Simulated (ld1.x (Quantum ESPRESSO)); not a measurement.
# caesium (Cs) PAW: all-electron and pseudo phase curves

- Element: caesium
- Generator: ld1.x (Quantum ESPRESSO) 7.5
- Type: PAW
- Functional: PBE
- Relativity: scalar-relativistic
- Frozen core: [Xe]
- Valence charge: 1
- Reference configuration: 5d1 6s0 6p0
- Partial waves: 6s (bound, empty): rcut 3.30, rcutus 4.05 bohr; 6s channel at 0.4 Ry: rcut 3.30, rcutus 4.05 bohr; 6p (bound, empty): rcut 3.30, rcutus 3.85 bohr; 6p channel at 2.05 Ry: rcut 3.30, rcutus 3.85 bohr; 5d (bound): rcut 4.00, rcutus 5.96 bohr; 5d channel at 1.25 Ry: rcut 4.00, rcutus 5.96 bohr
- Local potential: all-electron potential smoothed inside 3.00 bohr (lloc = -1)
- Core correction: a·sin(br)/r model core, default radius (ld1.x builds one for every PAW set, though the input has nlcc=.false.)
- Augmentation charge: BESSEL, radius 2.40 bohr

The phase is arctan(r·u′/u) with u = r·R(r), unwrapped; energies in Ry, scanned from -2 to 5 Ry. A pole is an energy at which the radial function vanishes at the test radius. The pseudo phase is shifted by a multiple of π to meet the all-electron one at the reference energy, and phase errors are pseudo minus all-electron; the curves can meet again beyond the range given. Levels narrower than the energy grid can be missing from the lists of poles. Where the grid stepped over a known ghost or core level, its pole and its step of π were put in at the level’s energy.

```
channel  radius (bohr)  reference energy (Ry)      poles, all-electron           poles, pseudo  unbroken range about the reference energy with phases within 0.05 rad  phase error 1 Ry above the reference energy (rad)
      s           6.43                  -0.16  -1.98, 0.03, 1.33, 3.32        0.03, 1.36, 3.74                                                            -2.0 to 1.9                                             +0.009
      p           6.43                  -0.07  -1.01, 0.33, 1.74, 3.81        0.31, 1.74, 4.03                                                            -1.0 to 0.9                                             +0.095
      d           6.43                  -0.04   0.06, 0.96, 2.54, 4.72  0.07, 0.97, 2.57, 4.47                                                              below 0.3                                             +0.002
```

The ghost test of this file was not conclusive. Its overlap operator is not positive definite in a basis up to 400 Ry (lowest eigenvalue s -0.12, p -0.61), so the file is unfit for use: the generalised eigenproblem breaks down once the basis is large enough, and its test numbers describe a broken file.

Phases in the d channel:

| E (Ry) | all-electron | pseudo |
| --- | --- | --- |
| -2.00 | 1.460 | 1.460 |
| -1.76 | 1.453 | 1.453 |
| -1.52 | 1.444 | 1.444 |
| -1.28 | 1.432 | 1.432 |
| -1.04 | 1.416 | 1.417 |
| -0.80 | 1.394 | 1.394 |
| -0.56 | 1.357 | 1.358 |
| -0.32 | 1.277 | 1.279 |
| -0.08 | 0.602 | 0.604 |
| 0.16 | -1.766 | -1.755 |
| 0.40 | -2.804 | -2.642 |
| 0.64 | -4.487 | -4.470 |
| 0.88 | -4.677 | -4.674 |
| 1.12 | -4.770 | -4.770 |
| 1.36 | -4.885 | -4.884 |
| 1.60 | -5.411 | -5.366 |
| 1.84 | -7.532 | -7.497 |
| 2.08 | -7.745 | -7.734 |
| 2.32 | -7.814 | -7.808 |
| 2.56 | -7.857 | -7.852 |
| 2.80 | -7.896 | -7.892 |
| 3.04 | -7.945 | -7.947 |
| 3.28 | -8.052 | -8.090 |
| 3.52 | -8.885 | -10.150 |
| 3.76 | -10.738 | -10.842 |
| 4.00 | -10.889 | -10.929 |
| 4.24 | -10.942 | -10.969 |
| 4.48 | -10.973 | -10.996 |
| 4.72 | -10.996 | -11.021 |
| 4.96 | -11.018 | -11.050 |

Timing: the run behind this took 0.95 s of wall time on one thread (processor not recorded).
